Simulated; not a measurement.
A nudged elastic band was laid between two geometries of FH + GeH4 (7 atoms, charge 0, multiplicity 1).

Theory: RKS revPBE-D4/def2-SVP.

```yaml
movable_images: 9
climbing_image: yes
spring: 5.0 eV/Å²
optimiser: quadratic models (default)
start_path: through a guess of the saddle point
force_threshold: 0.05 eV/Å
iteration_limit: 60
end_points: relaxed
```

Image 0:

```xyz
7
Properties=species:S:1:pos:R:3
Ge 0.257 0.000 -0.116
H 0.192 0.000 1.444
H 1.756 0.000 -0.513
H -0.434 1.274 -0.652
H -0.434 -1.274 -0.652
F -2.521 0.000 1.384
H -1.701 0.000 1.837
```

Image 10:

```xyz
7
Properties=species:S:1:pos:R:3
Ge -0.234 0.001 -0.795
H -0.560 -0.002 3.547
H 1.146 0.002 -0.088
H -0.469 1.287 -1.628
H -0.469 -1.288 -1.625
F -1.460 0.002 0.489
H -0.839 -0.001 2.833
```

**Question.** Which bonds break or form, and what moves?

**Answer.** Bonds broken: Ge1–H2, F6–H7. Bonds formed: Ge1–F6, H2–H7. FH + GeH4 becomes FGeH3 + H2.

**Question.** Give the energies along the band, and the barrier.

**Answer.** The run converged. The highest image is number 3 of 0 to 10, 135.0 kJ/mol above the first end and 172.3 kJ/mol above the last; the last end lies 37.3 kJ/mol below the first. A vibrational analysis at the climbing image gives 2 clearly imaginary modes (1008i, 193i cm⁻¹): a point of higher order, so a lower path passes nearby. The orbitals stay closed-shell, which can raise the energy where a bond breaks towards radicals; this wasn't checked here.

```
image  path coordinate (Å)  energy (kJ/mol)  Ge1–H2 (Å)  F6–H7 (Å)  Ge1–F6 (Å)
    0                 0.00              0.0        1.56       0.94        3.16
    1                 0.49              8.9        1.58       0.95        2.80
    2                 0.98             62.0        1.68       0.99        2.38
    3                 1.47            135.0        1.94       1.24        2.07
    4                 1.91             79.6        2.20       1.58        1.87
    5                 2.35             20.2        2.55       1.81        1.80
    6                 2.80            -15.2        2.91       1.99        1.78
    7                 3.24            -31.2        3.31       2.19        1.78
    8                 3.68            -36.1        3.73       2.36        1.78
    9                 4.12            -37.1        4.07       2.42        1.77
   10                 4.56            -37.3        4.35       2.43        1.78
```

**Question.** What is the geometry of the highest image?

**Answer.** 
```xyz
7
Properties=species:S:1:pos:R:3
Ge -0.192 0.000 -0.120
H 0.036 -0.003 1.807
H 1.372 0.002 -0.032
H -0.611 1.323 -0.802
H -0.610 -1.323 -0.799
F -1.944 0.003 0.979
H -0.937 -0.001 1.700
```

The band took 14 iterations and of the order of 5 core-minutes.

Run time: 4.9 min on 1 thread of Arm Neoverse N1, with other jobs on the host, peak memory 0.13 GiB.
